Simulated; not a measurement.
Results of a calculation; reference values are marked as such.
Species: Fl I. Configuration: [Rn] 5f14 6d10 7s2 7p2 (a chosen configuration; the ground configuration is not known).

Level of theory: scalar-relativistic Kohn-Sham, r2SCAN, spin-polarised, spherical densities, finite nucleus; open shells are filled with parallel spins first (spin-orbit coupling, left out, can overturn this in heavy ions); meta-GGA in the generalised Kohn-Sham scheme; Fermi nuclear charge, rms radius 6.1 fm (estimated from 0.836 A^(1/3) + 0.57 fm) (a radial shooting solver on a logarithmic mesh with Libxc functionals).

Energy parts (hartree):
total: -49237.3133
kinetic: 66244.5027
electron-nucleus: -132182.0677
Hartree: 17405.8625
exchange-correlation: -705.6109

Orbitals (lengths in bohr, moments of r in powers of bohr; <r^-3> diverges for s and p1/2; r(90%) holds 90 % of the orbital's charge):
orbital  occ.  eigenvalue (hartree)   <1/r>  <r^-3>  r(90%)       <r>
1s up       1             -7424.340   196.4       -  0.0181  0.009467
1s down     1             -7424.339   196.4       -  0.0181  0.009467
2s down     1             -1526.964   46.36       -  0.0631   0.03978
2s up       1             -1526.964   46.36       -  0.0631   0.03978
2p up       3             -1131.599   32.17  126800  0.0669   0.04059
2p down     3             -1131.599   32.17  126800  0.0669   0.04059
3s up       1             -411.8988   16.42       -   0.154    0.1041
3s down     1             -411.8986   16.42       -   0.154    0.1041
3p up       3             -306.5097   12.61   33710   0.172    0.1145
3p down     3             -306.5095   12.61   33710   0.172    0.1145
3d up       5             -244.7956   11.29    2865   0.164    0.1060
3d down     5             -244.7955   11.29    2865   0.164    0.1060
4s up       1             -119.1514   7.154       -   0.317    0.2221
4s down     1             -119.1511   7.154       -   0.317    0.2221
4p up       3             -85.03372   5.751    9883   0.361    0.2507
4p down     3             -85.03341   5.751    9883   0.361    0.2507
4d up       5             -61.47836   5.127   795.0   0.381    0.2593
4d down     5             -61.47804   5.127   795.0   0.381    0.2593
4f up       7             -39.97541   4.754   186.1   0.373    0.2458
4f down     7             -39.97510   4.754   186.1   0.373    0.2458
5s up       1             -31.55152   3.376       -   0.616    0.4385
5s down     1             -31.55056   3.376       -   0.616    0.4385
5p up       3             -20.23261   2.743    2826   0.719    0.5088
5p down     3             -20.23194   2.743    2826   0.719    0.5088
5d up       5             -11.57652   2.350   203.5   0.822    0.5720
5d down     5             -11.57571   2.350   203.5   0.822    0.5719
6s up       1              -6.04288   1.558       -    1.25    0.8859
6s down     1              -6.04036   1.558       -    1.25    0.8862
5f up       7              -3.66801   1.926   35.85    1.01    0.6724
5f down     7              -3.66680   1.926   35.85    1.01    0.6724
6p up       3              -2.90902   1.191   590.3    1.58     1.109
6p down     3              -2.90899   1.191   589.4    1.58     1.109
6d up       5              -0.64901  0.8360   26.00    2.33     1.554
6d down     5              -0.64238  0.8448   26.54    2.28     1.532
7s up       1              -0.59969  0.5842       -    3.22     2.205
7s down     1              -0.56348  0.6054       -    3.08     2.130
7p up       2              -0.14182  0.3575   42.41    5.28     3.502

The highest occupied level is 7p up at -3.859 eV. The spin density at the nucleus is -240.0 e/bohr^3 (1s -4.0, 2s 2.5, 3s 1.5, 4s 0.5, 5s 1.7, 6s 6.5, 7s -248.8). Spin moment in Bohr magnetons: 2. The density falls to 0.001 e/bohr^3 at r = 4.82 bohr.

The run behind this needed 0.25 s (wall time) on one thread (processor not recorded).
